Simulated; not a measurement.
Reactions of F2H4O2Si2, SMILES `O[SiH](F)O[SiH2]F`.

Program: an electronic-structure code. Geometries: PBE0-D4/def2-TZVP. ΔE: electronic, gas phase. CBS: MP2 limit from def2 TZ/QZ plus the TZ coupled-cluster correction, frozen cores. This one scheme is used for every species. DFT in def2-TZVPP. B3LYP here is the variant with VWN-RPA as its local correlation; programs differ in this. def2 core potentials past Kr. For Ge, I, In outer-core shells are correlated without core-valence functions, which leaves a few kJ/mol of doubt a bond. Scalar relativity is left out up to krypton. One conformer a species, not always the lowest.

| reaction | CCSD/CBS(def2) (eV) | ωB97X-V (eV) | B3LYP-D4 (eV) | PBE-D4 (eV) |
| --- | --- | --- | --- | --- |
| `O[SiH](F)O[SiH2]F` + `[SH][GeH3]` → `O[SiH](F)[S][GeH3]` + `O[SiH2]F` | 0.71 | 0.64 | 0.68 | 0.49 |
| `O[SiH](F)O[SiH2]F` + `CO[SiH2]S` → `CO[SiH2]S[SiH2]F` + `O[SiH](O)F` | 0.63 | 0.56 | 0.58 | 0.40 |
| `O[SiH](F)O[SiH2]F` + `BCS` → `BCS[SiH2]F` + `O[SiH](O)F` | 0.66 | 0.60 | 0.63 | 0.43 |
| `O[SiH](F)O[SiH2]F` + PH₃ → `F[SiH2]P` + `O[SiH](O)F` | 1.19 | 1.13 | 1.17 | 0.92 |
| `O[SiH](F)O[SiH2]F` + `[OH][In]([Cl])[O][SiH3]` → `O[SiH](O)O[SiH2]F` + `[F][In]([Cl])[O][SiH3]` | 0.22 | 0.17 | 0.18 | 0.18 |
| `O[SiH](F)O[SiH2]F` + `BC(=C)S` → `BC(=C)S[SiH2]F` + `O[SiH](O)F` | 0.75 | 0.69 | 0.72 | 0.53 |
| `O[SiH](F)O[SiH2]F` + `CO[SiH2]N` → `CO[SiH2]N[SiH2]F` + `O[SiH](O)F` | 0.55 | 0.52 | 0.55 | 0.46 |
| `O[SiH](F)O[SiH2]F` + HI → `O[SiH](F)I` + `O[SiH2]F` | 0.53 | 0.50 | 0.54 | 0.33 |
| `O[SiH](F)O[SiH2]F` + `CN[SiH2]Cl` → `CN([SiH2]Cl)[SiH](O)F` + `O[SiH2]F` | 0.70 | 0.65 | 0.67 | 0.57 |
| `O[SiH](F)O[SiH2]F` + H–F → `O[SiH](F)F` + `O[SiH2]F` | -0.24 | -0.29 | -0.25 | -0.30 |

Task: Give the CCSD(T)/CBS values in the same order. (An estimate is asked.)

Result: Computed: 0.66, 0.57, 0.61, 1.15, 0.23, 0.70, 0.52, 0.50, 0.65, -0.24 eV.

Largest T1 diagnostic: 0.015, for `[OH][In]([Cl])[O][SiH3]`.

Wall-clock times of runs on species here (2 to 14 atoms): PBE-D4/def2-TZVPP single point (24 runs), 0.2 to 6 s each on 2 to 4 threads, plus one NVIDIA H100 GPU for 3 of the runs; PBE0-D4/def2-TZVP vibrational analysis (19 runs), 1.2 s to 4.5 min each on 2 to 4 threads, plus one NVIDIA H100 GPU for one of the runs. They ran on various AMD EPYC, Arm Neoverse and Intel Xeon processors (where recorded). Some hosts and some GPUs were shared, so the times are rough. The program was a development build.
